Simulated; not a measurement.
Method: frozen-core CCSD(T)/cc-pVDZ // B3LYP-D3(BJ)/def2-SVP. The restricted HF reference is unstable towards unrestricted orbitals.

Input:
```yaml
crystal:
  periodic: [false, false, false]
  atoms:
    - { symbol: C, position_ang: [-2.992781, -0.724753, 0.047819] }
    - { symbol: C, position_ang: [-3.395108, 0.235447, -0.885322] }
    - { symbol: N, position_ang: [-2.537874, 1.047579, -1.508373] }
    - { symbol: C, position_ang: [-1.243414, 0.933302, -1.218547] }
    - { symbol: C, position_ang: [-0.718619, 0.014456, -0.288911] }
    - { symbol: C, position_ang: [0.732931, -0.052223, -0.013461] }
    - { symbol: C, position_ang: [1.53644, 1.098807, 0.025806] }
    - { symbol: C, position_ang: [2.899182, 0.971725, 0.287405] }
    - { symbol: C, position_ang: [3.421749, -0.305745, 0.510105] }
    - { symbol: N, position_ang: [2.676269, -1.412756, 0.472854] }
    - { symbol: C, position_ang: [1.376378, -1.284147, 0.215121] }
    - { symbol: C, position_ang: [-1.63715, -0.833075, 0.351426] }
    - { symbol: H, position_ang: [-3.730844, -1.365621, 0.534764] }
    - { symbol: H, position_ang: [-4.455261, 0.352516, -1.137645] }
    - { symbol: H, position_ang: [-0.562288, 1.594688, -1.766631] }
    - { symbol: H, position_ang: [1.090922, 2.084753, -0.124705] }
    - { symbol: H, position_ang: [3.547482, 1.849441, 0.330819] }
    - { symbol: H, position_ang: [4.487583, -0.437806, 0.728858] }
    - { symbol: H, position_ang: [0.796685, -2.213174, 0.163896] }
    - { symbol: H, position_ang: [-1.292291, -1.553418, 1.096682] }
basis:
  gaussian: { orbitals: cc-pVDZ }
correlation:
  method: ccsd_t
```

Output:

```
Functional definition: HF
1938 factors; integrals over basis functions are off by at most 9.9e-4 eV
mean field evaluation 1: about -13389.4660 eV, gradient 4.0e1 eV
mean field evaluation 2: about -13390.0978 eV, gradient 4.0e1 eV
mean field evaluation 4: about -13395.2945 eV, gradient 7.3e0 eV
mean field evaluation 8: about -13395.4359 eV, gradient 4.1e-1 eV
mean field evaluation 16: about -13394.6566 eV, gradient 7.2e0 eV
mean field -13395.43705373 eV, -492.2732319711 hartree, gradient 7.6e-6 eV, S^2 0.000000; 0 other end points of the search recorded, 0 dependent functions left out; unrestricted orbitals would lower it
12 core orbitals not correlated
reference -13395.43705373 eV, -492.2732319711 hartree; 29, 29 occupied and 167, 167 virtual orbitals, 1938 factors
second order -43.87588230 eV of doubles, -0.00000000 eV of singles
cycle   1  -43.58487365 eV  change    2.9e-1 eV  update   1.7e-1
cycle   2  -44.91403202 eV  change    -1.3e0 eV  update   5.5e-2
cycle   3  -45.21809709 eV  change   -3.0e-1 eV  update   2.4e-2
cycle   4  -45.21879859 eV  change   -7.0e-4 eV  update   7.5e-3
cycle   5  -45.22178997 eV  change   -3.0e-3 eV  update   3.7e-3
cycle   6  -45.22362271 eV  change   -1.8e-3 eV  update   1.1e-3
cycle   7  -45.22313056 eV  change    4.9e-4 eV  update   4.6e-4
cycle   8  -45.22296801 eV  change    1.6e-4 eV  update   1.7e-4
cycle   9  -45.22299793 eV  change   -3.0e-5 eV  update   8.8e-5
cycle  10  -45.22299710 eV  change    8.3e-7 eV  update   3.9e-5
perturbative correction -2.12760340 eV, -0.0781879828 hartree
Total energy: -13442.78765423 eV, -494.0133344442 hartree
```

Cost: very roughly 8 core-minutes.
